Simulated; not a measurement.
PBE exchange is replaced step by step with exact exchange (0 % is PBE, 25 % PBE0; no dispersion term), basis def2-SVP. System: cis-TiCl2(guanMe)2 (C10H24Cl2N6Ti). The state is a singlet with charge 0. Geometry: r2SCAN-D4/def2-SVP.

Geometry of the singlet:

```
atom    x (Å)    y (Å)    z (Å)
 Ti1  -0.4797   1.5657  -0.1590
 Cl2   0.6997   3.4855   0.1480
 Cl3  -2.4698   2.5071  -0.7262
  N4   0.8652   0.4155   0.9704
  C5   1.9046  -0.5339   0.7005
  C6   0.0488   0.4016   2.0165
  N7   0.3586  -0.1206   3.2482
  C8   1.7106  -0.0846   3.7659
  C9  -0.6628  -0.6424   4.1304
 N10  -1.1207   0.9931   1.7077
 C11  -1.9641   1.6889   2.6542
 H12   1.8717  -1.3991   1.3873
 H13   2.9115  -0.0819   0.7620
 H14   1.7948  -0.9192  -0.3292
 H15   2.3474   0.5074   3.0973
 H16   1.7155   0.4002   4.7589
 H17   2.1464  -1.0943   3.8786
 H18  -1.5861  -0.8201   3.5657
 H19  -0.8869   0.0344   4.9760
 H20  -0.3267  -1.6080   4.5477
 H21  -2.4635   2.5188   2.1333
 H22  -2.7586   1.0453   3.0746
 H23  -1.3823   2.1093   3.4950
 N24   0.4705   1.1057  -1.9158
 C25   0.9086   1.9508  -3.0030
 C26  -0.1773  -0.0652  -2.0616
 N27  -0.0473  -0.8961  -3.1472
 C28   1.1758  -0.9524  -3.9187
 C29  -1.1504  -1.7101  -3.6135
 N30  -0.9623  -0.2930  -1.0158
 C31  -1.3543  -1.5844  -0.5285
 H32   0.3112   1.7868  -3.9180
 H33   1.9743   1.8020  -3.2572
 H34   0.7943   3.0023  -2.7014
 H35   1.9871  -0.4650  -3.3648
 H36   1.4590  -2.0074  -4.0816
 H37   1.0796  -0.4692  -4.9087
 H38  -2.0676  -1.4310  -3.0808
 H39  -0.9678  -2.7916  -3.4735
 H40  -1.3141  -1.5300  -4.6912
 H41  -1.2031  -1.6239   0.5644
 H42  -2.4255  -1.7946  -0.7056
 H43  -0.7643  -2.4025  -0.9814
```

Single mean-field runs in def2-SVP are fitted with def2-universal-jkfit.

```
exact exchange (%)  HOMO (eV)  LUMO (eV)  gap (eV)
                 0      -4.62      -2.41      2.21
                 5      -4.87      -2.27      2.60
                10      -5.12      -2.12      3.00
                15      -5.37      -1.96      3.41
                35      -6.40      -1.28      5.12
                50      -7.19      -0.72      6.47
```

(1) Fit a straight line to the column «gap (eV)» against the share of exact exchange and predict its value at 25 %.

Answers

(1) With x = exact exchange (%) and y = gap (eV): mean x = 19.17, mean y = 3.802; Σ(x − x̄)(y − ȳ) = 159.7, Σ(x − x̄)² = 1871; slope b = 0.08536, intercept a = ȳ − b·x̄ = 2.166. The residuals of the fitted rows reach 0.04. At x = 25 the line gives 2.166 + (0.08536 × 25) = 4.30; the run gave 4.25, 0.05 less than the line.

Cost: 7 timed runs behind this (inputs of 43 atoms) took 4.9 to 8.5 s of wall time each (median 7.5 s), on one NVIDIA H100 GPU, with 2 threads of AMD EPYC 7R13. Launch command: `dft run in.yaml --threads 2 --pin off --events-out ev --progress --plain --max-ram 32768MiB --backend cuda --devices 0, --max-vram 18GiB`. The hosts and some GPUs were shared, so the times are rough. The program was a development build.
